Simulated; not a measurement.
Input (B3LYP-D3(BJ)/def2-TZVP):

Input:
```yaml
crystal:
  periodic: [false, false, false]
  atoms:
    - {symbol: N, position_ang: [-1.15342776, 0.17641254, 0.31911168]}
    - {symbol: C, position_ang: [-0.00741617, -0.01030929, 0.01581852]}
    - {symbol: O, position_ang: [1.10222277, -0.19145437, -0.27767521]}
basis:
  gaussian:
    orbitals: def2-TZVP
hamiltonian:
  xc: b3lyp
  dispersion: d3bj
magnetization: {spin_polarized: true, initial_magnetization: 1}
relax: {f_tol: 0.002, max_steps: 150}
```

Output:

```
Functional definition: B3LYP
integrals: 0.01 GiB planned
486 factors; their error is unknown
mean field: 0.24 GiB planned
mean field evaluation 1: about -4570.7841 eV, gradient 2.8e1 eV
mean field evaluation 2: about -4569.2091 eV, gradient 3.4e1 eV
mean field evaluation 4: about -4573.4635 eV, gradient 3.0e0 eV
mean field evaluation 8: about -4573.4992 eV, gradient 3.5e-2 eV
mean field evaluation 16: about -4573.5126 eV, gradient 4.5e-5 eV
mean field evaluation 32: about -4573.5126 eV, gradient 2.4e-8 eV
mean field -4573.51262830 eV, -168.0734890517 hartree, gradient 5.4e-6 eV, S^2 0.761805; 1 other end points of the search recorded, 0 dependent functions left out
the calculation of the forces begins
reference -4573.51278975 eV, -168.0734949852 hartree; 11, 10 occupied and 82, 83 virtual orbitals, 486 factors
relax step   1: F+E_penalty+E_count = -4573.56554272 eV  Δ(F+E_penalty+E_count) = +0.000e0 eV  max|allowed force component| = 1.784e0 eV/Å  Δτ_max = 0.0000 Å  (186 SCF iters, accepted)
these checks for a lower state are left out or cut short: starts, cluster_reference, orbital_swaps, neighbouring_geometries, increment
integrals: 0.01 GiB planned
486 factors; their error is unknown
mean field: 0.24 GiB planned
mean field evaluation 64: about -4573.5419 eV, gradient 5.7e-6 eV
mean field -4573.54187172 eV, -168.0745637277 hartree, gradient 5.7e-6 eV, S^2 0.762430; 0 other end points of the search recorded, 0 dependent functions left out
the calculation of the forces begins
reference -4573.54203436 eV, -168.0745697044 hartree; 11, 10 occupied and 82, 83 virtual orbitals, 486 factors
relax step   2: F+E_penalty+E_count = -4573.59467304 eV  Δ(F+E_penalty+E_count) = -2.913e-2 eV  max|allowed force component| = 2.843e-1 eV/Å  Δτ_max = 0.0160 Å  (149 SCF iters, accepted)
these checks for a lower state are left out or cut short: starts, cluster_reference, orbital_swaps, neighbouring_geometries, increment
integrals: 0.01 GiB planned
486 factors; their error is unknown
mean field: 0.24 GiB planned
mean field evaluation 96: about -4573.5425 eV, gradient 5.6e-6 eV
mean field -4573.54248491 eV, -168.0745862619 hartree, gradient 5.6e-6 eV, S^2 0.762425; 0 other end points of the search recorded, 0 dependent functions left out
the calculation of the forces begins
reference -4573.54264769 eV, -168.0745922442 hartree; 11, 10 occupied and 82, 83 virtual orbitals, 486 factors
relax step   3: F+E_penalty+E_count = -4573.59526996 eV  Δ(F+E_penalty+E_count) = -5.969e-4 eV  max|allowed force component| = 6.661e-2 eV/Å  Δτ_max = 0.0025 Å  (151 SCF iters, accepted)
these checks for a lower state are left out or cut short: starts, cluster_reference, orbital_swaps, neighbouring_geometries, increment
integrals: 0.01 GiB planned
486 factors; their error is unknown
mean field: 0.24 GiB planned
mean field evaluation 128: about -4573.5425 eV, gradient 5.4e-6 eV
mean field -4573.54250489 eV, -168.0745869963 hartree, gradient 5.5e-6 eV, S^2 0.762390; 0 other end points of the search recorded, 0 dependent functions left out
the calculation of the forces begins
reference -4573.54266769 eV, -168.0745929789 hartree; 11, 10 occupied and 82, 83 virtual orbitals, 486 factors
relax step   4: F+E_penalty+E_count = -4573.59528895 eV  Δ(F+E_penalty+E_count) = -1.899e-5 eV  max|allowed force component| = 1.562e-2 eV/Å  Δτ_max = 0.0003 Å  (155 SCF iters, accepted)
these checks for a lower state are left out or cut short: starts, cluster_reference, orbital_swaps, neighbouring_geometries, increment
integrals: 0.01 GiB planned
486 factors; their error is unknown
mean field: 0.24 GiB planned
mean field evaluation 160: about -4573.5425 eV, gradient 1.4e-5 eV
mean field -4573.54250548 eV, -168.0745870179 hartree, gradient 5.7e-6 eV, S^2 0.762374; 0 other end points of the search recorded, 0 dependent functions left out
the calculation of the forces begins
reference -4573.54266827 eV, -168.0745930002 hartree; 11, 10 occupied and 82, 83 virtual orbitals, 486 factors
relax step   5: F+E_penalty+E_count = -4573.59529014 eV  Δ(F+E_penalty+E_count) = -1.182e-6 eV  max|allowed force component| = 3.381e-3 eV/Å  Δτ_max = 0.0001 Å  (126 SCF iters, accepted)
these checks for a lower state are left out or cut short: starts, cluster_reference, orbital_swaps, neighbouring_geometries, increment
integrals: 0.01 GiB planned
486 factors; their error is unknown
mean field: 0.24 GiB planned
mean field evaluation 192: about -4573.5425 eV, gradient 4.6e-7 eV
mean field -4573.54250589 eV, -168.0745870330 hartree, gradient 8.6e-6 eV, S^2 0.762376; 0 other end points of the search recorded, 0 dependent functions left out
the calculation of the forces begins
reference -4573.54266868 eV, -168.0745930154 hartree; 11, 10 occupied and 82, 83 virtual orbitals, 486 factors
relax step   6: F+E_penalty+E_count = -4573.59529027 eV  Δ(F+E_penalty+E_count) = -1.328e-7 eV  max|allowed force component| = 6.099e-5 eV/Å  Δτ_max = 0.0000 Å  (136 SCF iters, accepted)
integrals: 0.01 GiB planned
486 factors; their error is unknown
mean field: 0.24 GiB planned
mean field evaluation 224: about -4573.5410 eV, gradient 5.2e-1 eV
mean field evaluation 256: about -4573.5425 eV, gradient 7.8e-2 eV
mean field -4573.54250613 eV, -168.0745870420 hartree, gradient 1.1e-10 eV, S^2 0.762376; 4 other end points of the search recorded, 0 dependent functions left out
the calculation of the forces begins
reference -4573.54266874 eV, -168.0745930176 hartree; 11, 10 occupied and 82, 83 virtual orbitals, 486 factors
Total energy: -4573.59545312 eV, -168.0765328077 hartree
Atom 0 at    -1.171392     0.179400     0.323836 Å, force     0.000059    -0.000006    -0.000018 eV/Å
Atom 1 at    -0.004816    -0.010851     0.015189 Å, force    -0.000019    -0.000004     0.000010 eV/Å
Atom 2 at     1.117586    -0.193900    -0.281770 Å, force    -0.000041     0.000010     0.000008 eV/Å
Dipole moment:     0.145282    -0.023693    -0.038438 e Å
```

It need not be the lowest isomer of its formula.
